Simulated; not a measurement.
The same redistribution along the group F, Cl, Br.

Computed with an electronic-structure code on PBE0-D4/def2-TZVP structures; ΔE is electronic, products minus reactants. CBS: MP2 limit from def2 TZ/QZ plus the TZ coupled-cluster correction, frozen cores. DFT in def2-TZVPP. For Br outer-core shells are correlated without core-valence functions, which leaves a few kJ/mol of doubt a bond. Scalar relativity is left out up to krypton. Each species was taken in one conformer, which may not be the lowest.

```tsv
reaction	CCSD(T)/CBS(def2) (kJ/mol)
`C[Si](N)(O)F` + `CCB(S)O[SiH3]` → `CC[Si](N)(O)F` + `CB(S)O[SiH3]`	4
`C[Si](N)(O)Cl` + `CCB(S)O[SiH3]` → `CC[Si](N)(O)Cl` + `CB(S)O[SiH3]`	3
`C[Si](N)(O)Br` + `CCB(S)O[SiH3]` → `CC[Si](N)(O)Br` + `CB(S)O[SiH3]`	?
```

Task: Fill in the missing values. (An estimate is asked.)

Result: Computed: `C[Si](N)(O)Br` + `CCB(S)O[SiH3]` → `CC[Si](N)(O)Br` + `CB(S)O[SiH3]`: +4.5 kJ/mol.

Largest T1 diagnostic: 0.012, for `CB(S)O[SiH3]`.

Wall times of runs on species here: PBE0-D4/def2-TZVP vibrational analysis (4 runs), 73 s to 3.1 min each. They ran on 2 to 4 threads of Arm Neoverse V1 or Intel Xeon 6975P-C (where recorded), plus one NVIDIA H100 GPU for one of the runs. Some shared hosts and GPUs; development build.
